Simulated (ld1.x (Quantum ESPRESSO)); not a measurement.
Building the PAW potential for thallium (Tl) (PBEsol, scalar-relativistic).

ld1.x (Quantum ESPRESSO) 7.5 was run on this input:

```
&input
   title='Tl', zed=81., rel=1, dft='PBESOL', iswitch=3,
   config='[Xe] 4f14 5d10 6s0 6p0',
   nld=3, rlderiv=2.25, eminld=-10.0, emaxld=5.0, deld=0.04
 /
 &inputp
   pseudotype=3, lpaw=.true., tm=.true., lloc=-1, rcloc=1.15,
   nlcc=.true.,
   which_augfun='BESSEL', rmatch_augfun=1.00,
   file_pseudopw='Tl.UPF', file_wfcaegen='ae.wfc', file_wfcncgen='nc.wfc', file_beta='beta', file_chi='chi', file_wfcusgen='us.wfc'
 /
6
6S  1  0   0.00   0.00  1.65  2.05  0.0
6S  1  0   0.00  -2.25  1.65  2.05  0.0
5P  2  1   6.00   0.00  1.40  1.90  0.0
6P  3  1   0.00   0.00  1.40  1.90  0.0
5D  3  2  10.00   0.00  1.40  1.50  0.0
5D  3  2   0.00  -2.85  1.40  1.50  0.0
 &test
   configts(1)='5p6 5d10 6s0 6p0'
 /
```

Command:

```bash
ld1.x < Tl.in > Tl.out
```

The program printed (shortened: banner, matrices, multipoles, cross overlaps and the repeated all-electron block are left out):

```
Program LD1 v.7.5
     --------------------------- All-electron run ----------------------------

     Tl
     scalar relativistic calculation

     atomic number is 81.00
     dft =PBESOL   lsd =0 sic =0 latt =0  beta=0.20 tr2=1.0E-14
     Exchange-correlation= PBESOL
                           (   1   4  10   8   0   0   0)
     mesh =1281 r(mesh) = 100.03807 a.u. xmin = -7.00 dx = 0.01250
     1 Ry =  13.60569312 eV, c = 137.03599908

     n l     nl                  e(Ry)          e(Ha)          e(eV)
     1 0     1S 1( 2.00)     -6294.3312     -3147.1656    -85638.7386
     2 0     2S 1( 2.00)     -1122.4832      -561.2416    -15272.1619
     2 1     2P 1( 6.00)      -965.6761      -482.8380    -13138.6926
     3 0     3S 1( 2.00)      -269.5608      -134.7804     -3667.5612
     3 1     3P 1( 6.00)      -224.4428      -112.2214     -3053.6997
     4 0     4S 1( 2.00)       -61.8182       -30.9091      -841.0792
     4 1     4P 1( 6.00)       -47.0309       -23.5155      -639.8882
     3 2     3D 1(10.00)      -177.7276       -88.8638     -2418.1071
     5 0     5S 1( 2.00)       -11.7915        -5.8958      -160.4322
     5 1     5P 1( 6.00)        -7.7527        -3.8763      -105.4806
     4 2     4D 1(10.00)       -29.7140       -14.8570      -404.2793
     4 3     4F 1(14.00)       -10.5472        -5.2736      -143.5018
     5 2     5D 1(10.00)        -3.2591        -1.6296       -44.3425
     6 0     6S 1( 0.00)        -2.5725        -1.2863       -35.0007
     6 1     6P 1( 0.00)        -1.7922        -0.8961       -24.3844

     final scf error:  8.7E-15 reached in  31 iterations

     Etot =  -40476.814658 Ry,  -20238.407329 Ha, -550715.118838 eV

     Ekin =   45603.056857 Ry,   22801.528429 Ha,  620461.197067 eV
     Encl = -100804.671915 Ry,  -50402.335958 Ha,-1371517.431440 eV
     Eh   =   15468.941816 Ry,    7734.470908 Ha,  210465.675284 eV
     Exc  =    -744.141416 Ry,    -372.070708 Ha,  -10124.559749 eV

     normalization and overlap integrals

     s(1S/1S) =  1.000000  <r> =   0.0163  <r2> =    0.0004  r(max) =   0.0100
     s(2S/2S) =  1.000000  <r> =   0.0688  <r2> =    0.0056  r(max) =   0.0582
     s(2P/2P) =  1.000000  <r> =   0.0624  <r2> =    0.0048  r(max) =   0.0482
     s(3S/3S) =  1.000000  <r> =   0.1776  <r2> =    0.0361  r(max) =   0.1642
     s(3P/3P) =  1.000000  <r> =   0.1793  <r2> =    0.0373  r(max) =   0.1642
     s(4S/4S) =  1.000000  <r> =   0.3917  <r2> =    0.1731  r(max) =   0.3699
     s(4P/4P) =  1.000000  <r> =   0.4177  <r2> =    0.1982  r(max) =   0.3889
     s(3D/3D) =  1.000000  <r> =   0.1625  <r2> =    0.0309  r(max) =   0.1327
     s(5S/5S) =  1.000000  <r> =   0.8767  <r2> =    0.8615  r(max) =   0.8030
     s(5P/5P) =  1.000000  <r> =   1.0060  <r2> =    1.1421  r(max) =   0.9099
     s(4D/4D) =  1.000000  <r> =   0.4399  <r2> =    0.2234  r(max) =   0.3938
     s(4F/4F) =  1.000000  <r> =   0.4677  <r2> =    0.2629  r(max) =   0.3563
     s(5D/5D) =  1.000000  <r> =   1.3399  <r2> =    2.0767  r(max) =   1.1113
     s(6S/6S) =  1.000000  <r> =   2.1693  <r2> =    5.2579  r(max) =   1.9504
     s(6P/6P) =  1.000000  <r> =   2.6762  <r2> =    8.0109  r(max) =   2.3823

     ------------------------ End of All-electron run ------------------------

     --------------------- Generating PAW atomic setup --------------------

      Generating local potential from pseudized AE potential:
      Matching radius rcloc =   1.1500

      Local pseudo, rcloc= 1.139 Estimated cut-off energy=    18.71 Ry

      Computing core charge for nlcc:

       r > 0.74 : true rho core
       r < 0.74 : rho core = a sin(br)/r    a=  49.88  b=   3.58

      Integrated core pseudo-charge :  14.42
      Wfc-us  6S rcutus= 2.025  Estimated cut-off energy=    11.06 Ry
      Wfc-us  6S rcutus= 2.025  Estimated cut-off energy=    11.52 Ry
      Wfc-us  5P rcutus= 1.879  Estimated cut-off energy=    25.27 Ry
      Wfc-us  6P rcutus= 1.879  Estimated cut-off energy=    19.40 Ry
      Wfc-us  5D rcutus= 1.500  Estimated cut-off energy=    51.45 Ry
      Wfc-us  5D rcutus= 1.500  Estimated cut-off energy=    52.75 Ry

     Required augmentation: BESSEL   radius:    1.000000
     Suggested rho cutoff for augmentation:  98.19 Ry

     Estimated PAW energy = -972.549111 Ryd

     ------------------- End of pseudopotential generation -------------------

     Computing logarithmic derivative in   2.25200
     Computing logarithmic derivative in   2.25200
     Computing the partial wave expansion
     R is outside the sphere for l=    0 j= 0.00
     R is outside the sphere for l=    0 j= 0.00
     R is outside the sphere for l=    1 j= 0.00
     R is outside the sphere for l=    1 j= 0.00
     R is outside the sphere for l=    2 j= 0.00
     R is outside the sphere for l=    2 j= 0.00

     ---------------------- Testing the pseudopotential ----------------------

     Tl
     scalar relativistic calculation

     atomic number is 81.00   valence charge is 19.00
     dft = SLA  PW   PSX  PSC   lsd =0 sic =0 latt =0  beta=0.20 tr2=1.0E-14
     mesh =1281 r(mesh) = 100.03807 xmin = -7.00 dx = 0.01250

     n l     nl             e AE (Ry)        e PS (Ry)    De AE-PS (Ry)
     2 1     5P   1( 6.00)       -7.75268       -7.75269        0.00001
     3 2     5D   1(10.00)       -3.25911       -3.25913        0.00002
     1 0     6S   1( 0.00)       -2.57250       -2.57251        0.00001
     3 1     6P   1( 0.00)       -1.79222       -1.79222        0.00000

     eps = 1.8E-16  iter =  4

     Etot =  -40476.814658 Ry,  -20238.407329 Ha, -550715.118838 eV
     Etotps =  -972.549197 Ry,    -486.274599 Ha,  -13232.205924 eV

     Ekin =     457.184315 Ry,     228.592158 Ha,    6220.309497 eV
     Encl =    -876.286831 Ry,    -438.143415 Ha,  -11922.489705 eV
     Ehrt =     190.694696 Ry,      95.347348 Ha,    2594.533508 eV
     Ecxc =    -744.141378 Ry,    -372.070689 Ha,  -10124.559224 eV
     (Ecc =     -38.947054 Ry,     -19.473527 Ha,    -529.901668 eV)

     ---------------------- End of pseudopotential test ----------------------
```

Note: ghost state, extra bound levels that the all-electron valence spectrum of the same l lacks: s at -558.9 eV. A true bound ghost makes a file unfit for plane-wave use.

Generation and configuration tests took about 4.8 s on one core of a shared server CPU.

Transferability test of the new file with ld1.x, input:

```
&input
   title='Tl', zed=81., rel=1, dft='PBESOL', iswitch=2,
   config='[Xe] 4f14 5d10 6s0 6p0'
 /
 &test
   file_pseudo='Tl.UPF', nconf=8,
   configts(1)='5p6 5d10 6s0 6p0',
   configts(2)='5p6 5d10 6s2 6p1',
   configts(3)='5p6 5d10 6s2 6p0',
   configts(4)='5p6 5d10 6s1 6p0',
   configts(5)='5p6 5d10 6s2 6p0.5',
   configts(6)='5p6 5d9 6s2 6p2',
   configts(7)='5p6 5d9 6s0 6p0',
   configts(8)='5p6 5d10 6s1 6p2'
 /
```

```bash
ld1.x < Tl.test.in > Tl.test.out
```

Pseudopotential blocks of its output, shortened (energy terms left out; the distinct warnings before each block abridged to one line each):

```
     ---------------------- Testing the pseudopotential ----------------------

     n l     nl             e AE (Ry)        e PS (Ry)    De AE-PS (Ry)
     2 1     5P   1( 6.00)       -7.75268       -7.75269        0.00001
     3 2     5D   1(10.00)       -3.25911       -3.25913        0.00002
     1 0     6S   1( 0.00)       -2.57250       -2.57251        0.00001
     3 1     6P   1( 0.00)       -1.79222       -1.79222        0.00000

     eps = 9.7E-16  iter =  4

     Etot =  -40476.814658 Ry,  -20238.407329 Ha, -550715.118838 eV
     Etotps =  -972.549197 Ry,    -486.274598 Ha,  -13232.205921 eV

     ---------------------- End of pseudopotential test ----------------------

          Warning: n=2, l=1 expected 0 nodes, found 1
     ---------------------- Testing the pseudopotential ----------------------

     n l     nl             e AE (Ry)        e PS (Ry)    De AE-PS (Ry)
     2 1     5P   1( 6.00)       -5.59227       -5.59349        0.00123
     3 2     5D   1(10.00)       -1.13766       -1.13812        0.00045
     1 0     6S   1( 2.00)       -0.70530       -0.70568        0.00038
     3 1     6P   1( 1.00)       -0.17351       -0.17356        0.00005

     eps = 5.0E-15  iter = 31

     Etot =  -40480.941842 Ry,  -20240.470921 Ha, -550771.272032 eV
     Etotps =  -976.678730 Ry,    -488.339365 Ha,  -13288.391085 eV
     dEtot_ae =      -4.127184 Ry
     dEtot_ps =      -4.129533 Ry,   Delta E=       0.002350 Ry

     ---------------------- End of pseudopotential test ----------------------

          ---------------------- Testing the pseudopotential ----------------------

     n l     nl             e AE (Ry)        e PS (Ry)    De AE-PS (Ry)
     2 1     5P   1( 6.00)       -6.13061       -6.13165        0.00105
     3 2     5D   1(10.00)       -1.67445       -1.67480        0.00035
     1 0     6S   1( 2.00)       -1.20366       -1.20410        0.00045
     3 1     6P   1( 0.00)       -0.59945       -0.59945        0.00000

     eps = 4.5E-15  iter = 13

     Etot =  -40480.563516 Ry,  -20240.281758 Ha, -550766.124649 eV
     Etotps =  -976.300191 Ry,    -488.150096 Ha,  -13283.240801 eV
     dEtot_ae =      -3.748858 Ry
     dEtot_ps =      -3.750995 Ry,   Delta E=       0.002137 Ry

     ---------------------- End of pseudopotential test ----------------------

          ---------------------- Testing the pseudopotential ----------------------

     n l     nl             e AE (Ry)        e PS (Ry)    De AE-PS (Ry)
     2 1     5P   1( 6.00)       -6.91129       -6.91194        0.00065
     3 2     5D   1(10.00)       -2.43955       -2.43986        0.00031
     1 0     6S   1( 1.00)       -1.86864       -1.86903        0.00039
     3 1     6P   1( 0.00)       -1.17313       -1.17315        0.00002

     eps = 4.9E-15  iter = 12

     Etot =  -40479.031586 Ry,  -20239.515793 Ha, -550745.281671 eV
     Etotps =  -974.767215 Ry,    -487.383607 Ha,  -13262.383593 eV
     dEtot_ae =      -2.216927 Ry
     dEtot_ps =      -2.218018 Ry,   Delta E=       0.001091 Ry

     ---------------------- End of pseudopotential test ----------------------

          ---------------------- Testing the pseudopotential ----------------------

     n l     nl             e AE (Ry)        e PS (Ry)    De AE-PS (Ry)
     2 1     5P   1( 6.00)       -5.84455       -5.84571        0.00116
     3 2     5D   1(10.00)       -1.38958       -1.39001        0.00042
     1 0     6S   1( 2.00)       -0.94151       -0.94193        0.00042
     3 1     6P   1( 0.50)       -0.37453       -0.37458        0.00005

     eps = 9.1E-15  iter = 17

     Etot =  -40480.806105 Ry,  -20240.403053 Ha, -550769.425240 eV
     Etotps =  -976.542908 Ry,    -488.271454 Ha,  -13286.543124 eV
     dEtot_ae =      -3.991447 Ry
     dEtot_ps =      -3.993711 Ry,   Delta E=       0.002264 Ry

     ---------------------- End of pseudopotential test ----------------------

          ---------------------- Testing the pseudopotential ----------------------

     n l     nl             e AE (Ry)        e PS (Ry)    De AE-PS (Ry)
     2 1     5P   1( 6.00)       -5.97389       -5.97758        0.00369
     3 2     5D   1( 9.00)       -1.45407       -1.45547        0.00140
     1 0     6S   1( 2.00)       -0.86258       -0.86297        0.00039
     3 1     6P   1( 2.00)       -0.25766       -0.25767        0.00001

     eps = 9.4E-15  iter = 25

     Etot =  -40479.861461 Ry,  -20239.930730 Ha, -550756.572698 eV
     Etotps =  -975.597330 Ry,    -487.798665 Ha,  -13273.677881 eV
     dEtot_ae =      -3.046802 Ry
     dEtot_ps =      -3.048133 Ry,   Delta E=       0.001330 Ry

     ---------------------- End of pseudopotential test ----------------------

          ---------------------- Testing the pseudopotential ----------------------

     n l     nl             e AE (Ry)        e PS (Ry)    De AE-PS (Ry)
     2 1     5P   1( 6.00)       -8.94863       -8.95231        0.00368
     3 2     5D   1( 9.00)       -4.37135       -4.37283        0.00148
     1 0     6S   1( 0.00)       -3.44441       -3.44412       -0.00029
     3 1     6P   1( 0.00)       -2.55263       -2.55332        0.00069

     eps = 7.7E-16  iter =  9

     Etot =  -40473.006483 Ry,  -20236.503241 Ha, -550663.305972 eV
     Etotps =  -968.739188 Ry,    -484.369594 Ha,  -13180.368102 eV
     dEtot_ae =       3.808175 Ry
     dEtot_ps =       3.810009 Ry,   Delta E=      -0.001834 Ry

     ---------------------- End of pseudopotential test ----------------------

          Warning: convergence not achieved
     Warning: n=1, l=0 expected 0 nodes, found 1
     Warning: n=3, l=2 expected 0 nodes, found 1
     ---------------------- Testing the pseudopotential ----------------------

     n l     nl             e AE (Ry)        e PS (Ry)    De AE-PS (Ry)
     2 1     5P   1( 6.00)       -5.73623       -6.61690        0.88067  !
     3 2     5D   1(10.00)       -1.27287       -2.14586        0.87299  !
     1 0     6S   1( 1.00)       -0.79745       -1.58069        0.78324  !
     3 1     6P   1( 2.00)       -0.23475       -0.02496       -0.20979  !

     eps = 7.3E-06  iter =201

     Etot =  -40480.394353 Ry,  -20240.197177 Ha, -550763.823067 eV
     Etotps =  -974.968024 Ry,    -487.484012 Ha,  -13265.115733 eV
     dEtot_ae =      -3.579695 Ry
     dEtot_ps =      -2.418827 Ry,   Delta E=      -1.160868 Ry

     ---------------------- End of pseudopotential test ----------------------
```
